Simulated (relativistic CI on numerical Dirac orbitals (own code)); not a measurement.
**Fm12+: computed level list**

Calculated at this level of theory: Dirac-Coulomb-Breit CI, orbitals from a KLI potential per configuration, model QED (radiative potential, 1s self-energy scaled to tabulated hydrogen-like ionisation energies), unscaled Slater integrals (own radial code, finite nucleus).

Configurations in the expansion (outside the closed core [Xe] 4f14 5d10 6s2): 5f⁶6p², 5f⁷7s. The list is cut by size and lacks configurations that can hold low levels.

```csv
No.,Configuration,Term,J,E (cm⁻¹),%,Next component (%),Lifetime (s),jj configuration (%)
1,5f⁶6p²,⁵D,0,0.0,36,32 ⁷F,,5f5/2^6 6p1/2^2 (80)
2,5f⁶6p²,⁷F,1,11272.6,40,25 ⁵D,1.08e-02,5f5/2^5 5f7/2 6p1/2^2 (80)
3,5f⁶6p²,⁷F,2,20152.2,36,22 ⁹G,1.59e-02,5f5/2^4 5f7/2^2 6p1/2^2 (55)
4,5f⁶6p²,⁷F,3,26619.1,28,19 ⁹G,3.91e-02,5f5/2^4 5f7/2^2 6p1/2^2 (44)
5,5f⁶6p²,⁷F,4,31540.0,23,13 ⁹G,9.95e-02,5f5/2^4 5f7/2^2 6p1/2^2 (40)
6,5f⁶6p²,⁷F,0,33879.3,30,24 ⁹G,1.28e-03,5f5/2^4 5f7/2^2 6p1/2^2 (61)
7,5f⁶6p²,⁷F,6,34466.7,18,18 ⁵G,,5f5/2^5 5f7/2 6p1/2^2 (60)
8,5f⁶6p²,⁷F,5,34973.6,21,12 ⁹F,3.96e-01,5f5/2^4 5f7/2^2 6p1/2^2 (40)
9,5f⁶6p²,⁵L,6,45372.8,21,15 ³K,1.14e-02,5f5/2^4 5f7/2^2 6p1/2^2 (51)
10,5f⁶6p²,⁷F,1,46000.8,27,27 ⁵D,1.63e-03,5f5/2^4 5f7/2^2 6p1/2^2 (44)
11,5f⁶6p²,⁵G,2,50285.9,23,20 ³F,2.26e-03,5f5/2^5 5f7/2 6p1/2^2 (50)
12,5f⁶6p²,⁵H,3,52593.6,20,16 ³G,3.00e-03,5f5/2^5 5f7/2 6p1/2^2 (53)
13,5f⁶6p²,⁵K,5,55326.2,15,12 ³I,3.86e-03,5f5/2^4 5f7/2^2 6p1/2^2 (42)
14,5f⁶6p²,⁵I,4,55646.0,16,13 ⁵H,3.63e-03,5f5/2^5 5f7/2 6p1/2^2 (48)
15,5f⁶6p²,⁵L,7,56045.4,22,12 ⁵K,7.53e-03,5f5/2^4 5f7/2^2 6p1/2^2 (88)
16,5f⁶6p²,⁵D,2,56118.5,21,21 ⁷F,2.52e-03,5f5/2^4 5f7/2^2 6p1/2^2 (59)
17,5f⁶6p²,⁵L,6,61276.4,14,9 ⁷M,3.85e-03,5f5/2^4 5f7/2^2 6p1/2^2 (41)
18,5f⁶6p²,⁵F,3,62512.1,14,13 ⁵G,1.45e-02,5f5/2^4 5f7/2^2 6p1/2^2 (63)
19,5f⁶6p²,⁵L,8,63200.6,18,10 ⁵K,6.48e-02,5f5/2^4 5f7/2^2 6p1/2^2 (66)
20,5f⁶6p²,⁵H,4,63831.9,14,14 ⁵G,1.19e-02,5f5/2^4 5f7/2^2 6p1/2^2 (56)
21,5f⁶6p²,⁵H,5,64104.5,11,11 ⁵G,5.61e-03,5f5/2^4 5f7/2^2 6p1/2^2 (56)
22,5f⁶6p²,⁵L,10,64522.3,21,20 ³M,,5f5/2^4 5f7/2^2 6p1/2^2 (84)
23,5f⁶6p²,⁵G,2,65384.4,18,12 ⁷H,2.22e-03,5f5/2^4 5f7/2^2 6p1/2^2 (63)
24,5f⁶6p²,⁵L,9,67300.1,20,11 ³M,3.22e-01,5f5/2^4 5f7/2^2 6p1/2^2 (57)
25,5f⁶6p²,⁵D,3,68636.0,12,10 ⁵G,1.61e-03,5f5/2^4 5f7/2^2 6p1/2^2 (50)
26,5f⁶6p²,⁵D,0,69084.3,38,28 ⁷F,1.34e-03,5f5/2^3 5f7/2^3 6p1/2^2 (50)
27,5f⁶6p²,⁵H,4,69584.2,15,15 ³H,8.45e-03,5f5/2^4 5f7/2^2 6p1/2^2 (75)
28,5f⁶6p²,⁵H,7,69789.4,16,13 ⁵I,7.68e-03,5f5/2^3 5f7/2^3 6p1/2^2 (57)
29,5f⁶6p²,⁵I,5,70471.0,16,13 ⁵H,7.60e-03,5f5/2^4 5f7/2^2 6p1/2^2 (75)
30,5f⁶6p²,⁵K,6,70566.1,14,10 ³H,3.84e-03,5f5/2^4 5f7/2^2 6p1/2^2 (69)
```

Energies count from the lowest computed level; lifetimes are radiative, by E1, M1, E2, M2 decay to levels of this space only; some are left blank where a channel outside the calculation adds to the decay or the decay crosses a small, uncertain gap. Filled j subshells are mostly left out of the jj labels.

The mean weight of the leading LS term, summed over parents, in these 30 levels is 21 %, and that of the leading jj configuration (from the same eigenvectors) 59 %, so jj coupling describes them better and the LS labels are nominal.

At this charge energies of transitions that change n are usually good to better than 1 %, and those within a shell (Δn = 0) to a few per cent. Terms inside the open d or f shell come out 10 to 20 % too wide with unscaled integrals. Levels and lines within the n = 5 or 6 shells can be off by up to 10 % or somewhat more, and those that change n by about 2 %, since core polarisation is missing.

LS names give the leading component of a level, which can be under half, so a name can repeat, a term be missing and a line seem to break the LS rules.

Run time: the calculation behind this took 13 s (wall time) on one thread (processor not recorded).
